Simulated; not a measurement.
Dispersion coefficients C6 (hartree bohr^6) between ground-configuration atoms and ions, from the Casimir-Polder integral (3/pi) of alpha_A(iw) alpha_B(iw). Method: scalar-relativistic Kohn-Sham, PBE, spin-unpolarised, spherical densities, finite nucleus; Fermi nuclear charge, rms radius of each element as measured or else 0.836 A^(1/3) + 0.57 fm; computed with a radial shooting solver on a logarithmic mesh with Libxc functionals. Response by self-consistent Sternheimer equations with the Hartree and adiabatic LDA kernel, the relativistic mass of each level held fixed and spin-orbit coupling left out. For heavy and open-shell atoms this level of theory can miss by tens of per cent.

C6,Cm,Zr,S3+,Be3+,Ba+,He,Ru,Br+
Cm,2101,,,,,,,
Zr,1815,1574,,,,,,
S3+,144.0,123.0,13.85,,,,,
Be3+,0.7980,0.6398,0.1001,0.001836,,,,
Ba+,1580,1364,104.3,0.5736,1198,,,
He,47.40,40.19,4.857,0.03908,34.25,1.743,,
Ru,1115,963.6,82.41,0.4826,831.2,27.51,602.0,
Br+,348.2,297.6,33.27,0.2404,252.2,11.66,199.0,79.92

Static polarisabilities (bohr^3): Cm ([Rn] 5f7 6d1 7s2) 145.1, Zr ([Kr] 4d2 5s2) 114.5, S3+ ([Ne] 3s2 3p1) 5.235, Be3+ (1s1) 0.01953, Ba+ ([Xe] 6s1) 114.2, He ([He]) 1.593, Ru ([Kr] 4d7 5s1) 63.51, Br+ ([Ar] 3d10 4s2 4p4) 12.80. The combination rule 2 Ca Cb / ((alpha_b/alpha_a) Ca + (alpha_a/alpha_b) Cb) gives 40.26 for Cm-He, against 47.40 from the integral.

Cost: 8 timed runs behind this needed 0.11 to 7.4 s of wall time each (median 1.1 s), on one thread (processor not recorded).
